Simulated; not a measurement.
All-electron atom: Bh+ in [Rn] 5f14 6d4 7s2. Method: Dirac Kohn-Sham, BLYP, spin-unpolarised, spherical densities, point nucleus; open shells fill j = l - 1/2 first; computed with a radial shooting solver on a logarithmic mesh with Libxc functionals.

Unscreened Slater integrals over Kohn-Sham orbitals (eV). Large and small components are both included. Empty in this configuration: 6d5/2.

| integral | value |
|---|---|
| F0(6d3/2,6d3/2) | 12.331 |
| F2(6d3/2,6d3/2) | 6.4550 |
| F0(6d3/2,7s1/2) | 10.120 |
| G2(6d3/2,7s1/2) | 3.6204 |
| F0(6d3/2,5f7/2) | 15.554 |
| F2(6d3/2,5f7/2) | 4.6464 |
| G3(6d3/2,5f7/2) | 1.6197 |
| G5(6d3/2,5f7/2) | 1.2621 |
| F0(6d3/2,5f5/2) | 15.602 |
| F2(6d3/2,5f5/2) | 4.5282 |
| G1(6d3/2,5f5/2) | 1.8025 |
| G3(6d3/2,5f5/2) | 1.5064 |
| F0(6d3/2,6d5/2) | 11.866 |
| F2(6d3/2,6d5/2) | 6.1757 |
| G2(6d3/2,6d5/2) | 6.1479 |
| G4(6d3/2,6d5/2) | 4.0629 |
| F0(7s1/2,7s1/2) | 9.0191 |
| F0(7s1/2,5f7/2) | 11.493 |
| G3(7s1/2,5f7/2) | 0.52013 |
| F0(7s1/2,5f5/2) | 11.516 |
| G3(7s1/2,5f5/2) | 0.49891 |
| F0(7s1/2,6d5/2) | 9.8929 |
| G2(7s1/2,6d5/2) | 3.9611 |
| F0(5f7/2,5f7/2) | 29.177 |
| F2(5f7/2,5f7/2) | 14.706 |
| F4(5f7/2,5f7/2) | 9.7229 |
| F6(5f7/2,5f7/2) | 7.1910 |
| F0(5f7/2,5f5/2) | 29.556 |
| F2(5f7/2,5f5/2) | 14.896 |
| F4(5f7/2,5f5/2) | 9.8520 |
| G2(5f7/2,5f5/2) | 14.859 |
| G4(5f7/2,5f5/2) | 9.8318 |
| G6(5f7/2,5f5/2) | 7.2742 |
| F0(5f7/2,6d5/2) | 14.588 |
| F2(5f7/2,6d5/2) | 4.0406 |
| F4(5f7/2,6d5/2) | 1.9682 |
| G1(5f7/2,6d5/2) | 1.5391 |
| G3(5f7/2,6d5/2) | 1.2963 |
| G5(5f7/2,6d5/2) | 1.0190 |
| F0(5f5/2,5f5/2) | 29.952 |
| F2(5f5/2,5f5/2) | 15.108 |
| F4(5f5/2,5f5/2) | 10.000 |
| F0(5f5/2,6d5/2) | 14.629 |
| F2(5f5/2,6d5/2) | 3.9315 |
| F4(5f5/2,6d5/2) | 1.8862 |
| G1(5f5/2,6d5/2) | 1.3951 |
| G3(5f5/2,6d5/2) | 1.2025 |
| G5(5f5/2,6d5/2) | 0.95249 |
| F0(6d5/2,6d5/2) | 11.455 |
| F2(6d5/2,6d5/2) | 5.9711 |
| F4(6d5/2,6d5/2) | 3.9381 |

Time and hardware: the run behind this took 0.34 s (wall time) on one thread of Arm Neoverse N1. The host was shared with other jobs, which can slow a run.
